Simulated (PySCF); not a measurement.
Unknowns

[PySCF 2.14: GFN2-xTB geometry; NMR shieldings at PBE0/pcSseg-1/GIAO; gas phase; a single conformation; non-relativistic Hamiltonian; averaged over atoms made equivalent by symmetry, fast rotation or ring inversion]

Chemical shifts δ = σref − σ; 1H, 13C against TMS, all at this level. Where no couplings were computed, multiplicities follow the n + 1 count of equivalent neighbours, and m marks all less simple cases (inequivalent or close neighbours, rings, F or P nearby). Shifts are as computed. Against solution values, carbons near 30 ppm lie about +3 ppm off and those near 130 ppm about +5 ppm. Of 1211 compounds with measured shifts, 218 miss one by over three times the rms of a fit or turn the order of signals round; such compounds aren't used in these exercises. OH and NH positions are gas-phase values without hydrogen bonding to other molecules.

**Question.** C7H9N. 1H NMR (400 MHz, computed): δ 7.08 (m, 2H), 6.96 (m, 2H), 3.99 (m, 1H), 2.53 (s, 3H), 0.79 (br s, 1H). 13C{1H} NMR (computed): δ 157.0 (CH), 156.1 (CH), 80.6 (C), 55.5 (CH), 35.4 (CH3). Give a structure.

**Answer.** `CN[C@]12C=C[C@H]1C=C2`. Rings plus π bonds: 4 (2 rings in the answer). 5 carbon signals for 7 carbons: some carbons are equivalent by symmetry or fast rotation. Carbon types of the structure: 1 × C, 5 × CH, 1 × CH3, leaving 1 H on heteroatoms. δC 157.0, 156.1: alkene CH; as expected for a trigonal carbon in a double bond. δC 80.6: allylic fully substituted sp3 carbon bonded to N; deshielded by the electronegative neighbour. δH 7.08, 6.96: hydrogen on an alkene CH; olefinic region. δH 0.79: hydrogen on an amine nitrogen; labile proton, position sensitive to the medium.

This is the structure that produced the data.

**Question.** C7H9N. 1H NMR (400 MHz, computed): δ 7.45 (m, 2H), 6.89 (t, 1H), 6.64 (d, 2H), 3.10 (br s, 1H), 2.94 (s, 3H). 13C{1H} NMR (computed): δ 153.7 (C), 135.0 (CH), 121.5 (CH), 115.1 (CH), 31.9 (CH3). Identify the compound.

**Answer.** `InChI=1S/C7H9N/c1-8-7-5-3-2-4-6-7/h2-6,8H,1H3`. Rings plus π bonds: 4 (1 ring in the answer). 5 carbon signals for 7 carbons: some carbons are equivalent by symmetry or fast rotation. Carbon types of the structure: 1 × C, 5 × CH, 1 × CH3, leaving 1 H on heteroatoms. δC 153.7: aromatic carbon bearing nitrogen; σ withdrawal by the attached heteroatom moves it downfield of the ring CH carbons. δC 135.0, 121.5, 115.1: aromatic CH. δC 31.9: methyl carbon bonded to N; deshielded by the electronegative neighbour. δH 3.10: hydrogen on an aniline-type nitrogen; exchangeable; this is the value without hydrogen bonding to other molecules.

This is the structure that produced the data.

Of two timed runs behind this (PBE0/pcSseg-1 NMR shielding; inputs of 17 atoms), the shorter took 18 s of wall time and the longer 30 s, on one thread (processor not recorded).
